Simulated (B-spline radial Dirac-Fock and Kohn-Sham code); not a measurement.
## Compton profile of Fm⁹⁵⁺

System: Fm⁹⁵⁺, [He] 2s2 2p1.

Input file task.json (cfg lists n, l and occupation; rrms is the nuclear radius in fm):

```json
{"items": [{
  "Z": 100,
  "q": 95,
  "cfg": [[1, 0, 2], [2, 0, 2], [2, 1, 1]],
  "A": 257,
  "rrms": 5.8852,
  "do": ["scatter"],
  "s": [0.0, 0.05, 0.1, 0.15, 0.2, 0.25, 0.3, 0.35, 0.4, 0.45, 0.5, 0.6, 0.7, 0.8, 0.9, 1.0, 1.1, 1.2, 1.4, 1.6, 1.8, 2.0, 2.5, 3.0, 3.5, 4.0, 5.0, 6.0],
  "pz": [0, 0.1, 0.2, 0.3, 0.4, 0.5, 0.6, 0.8, 1.0, 1.2, 1.4, 1.6, 1.8, 2.0, 2.5, 3.0, 4.0, 5.0, 7.0, 10.0, 15.0, 20.0, 30.0, 40.0, 60.0, 100.0],
  "hv_scatter": [1000, 17479.3, 20000, 30000, 50000, 100000, 200000, 1000000]
}]}
```

Run with: `python xray_run.py task.json out`

The computed values come from a radial B-spline solver: the impulse approximation on Dirac-Fock orbitals of the configuration average with a finite nucleus. pz is in atomic units of momentum; subshell profiles are per electron, for a selection of subshells; open shells are spread over both j values by their weights.

| pz | J total | J 1s1/2 | J 2p1/2 | J 2p3/2 |
| --- | --- | --- | --- | --- |
| 0 | 0.07019 | 0.00643 | 0.0107 | 0.0131 |
| 1.2 | 0.07005 | 0.00643 | 0.0107 | 0.0131 |
| 1.4 | 0.06999 | 0.00643 | 0.0107 | 0.0131 |
| 1.6 | 0.06994 | 0.00643 | 0.0107 | 0.0131 |
| 1.8 | 0.06987 | 0.00643 | 0.0107 | 0.0131 |
| 2 | 0.06979 | 0.00643 | 0.0107 | 0.0131 |
| 2.5 | 0.06957 | 0.00643 | 0.0107 | 0.0131 |
| 3 | 0.06930 | 0.00642 | 0.0107 | 0.0131 |
| 4 | 0.06862 | 0.00641 | 0.0107 | 0.0131 |
| 5 | 0.06776 | 0.00640 | 0.0107 | 0.0131 |
| 7 | 0.06554 | 0.00637 | 0.0107 | 0.0131 |
| 10 | 0.06116 | 0.00630 | 0.0106 | 0.0130 |
| 15 | 0.05207 | 0.00614 | 0.0103 | 0.0124 |
| 20 | 0.04242 | 0.00592 | 0.00979 | 0.0113 |
| 30 | 0.02657 | 0.00536 | 0.00790 | 0.00812 |
| 40 | 0.01730 | 0.00471 | 0.00564 | 0.00495 |
| 60 | 0.009664 | 0.00338 | 0.00237 | 0.00148 |
| 100 | 0.004136 | 0.00154 | 0.000417 | 0.000139 |

J(0) = 0.07019. The 2s1/2 subshell gives the largest part, 64 %.

Mean momentum ⟨p⟩ by subshell (a.u.): 1s1/2 133, 2s1/2 48.7, 2p1/2 62.3, 2p3/2 47.7.
